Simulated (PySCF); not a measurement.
**Finite-field polarisability of Nb²⁺ (niobium, charge +2)**

[Kr] 4d3, high-spin 4F determinant. Computed with PySCF 2.14 in aug-cc-pVTZ-DK (9s8p6d3f2g, 102 functions), with the spin-free X2C one-electron Hamiltonian (Gaussian nucleus). Frozen: [Kr]. Energy changes in a uniform field (μhartree):

```
axis  F (au)        HF       MP2      CCSD   CCSD(T)
   x  0.0044  -100.264  -101.470  -102.343  -102.412
   x  0.0088  -401.178  -406.007  -409.504  -409.779
   y  0.0044  -100.264  -101.470  -102.343  -102.412
   y  0.0088  -401.178  -406.007  -409.504  -409.779
   z  0.0044  -100.264  -101.470  -102.343  -102.412
   z  0.0088  -401.178  -406.007  -409.504  -409.779
```

Q: Derive α along x at CCSD(T) from the two fields.

A: With ΔE = −αF²/2 − γF⁴/24, α = −(16 ΔE(F) − ΔE(2F))/(6F²) = 10.58 bohr³.

Q: And the mean polarisability at each level?

A: HF 10.36, MP2 10.48, CCSD 10.57, CCSD(T) 10.58 bohr³.
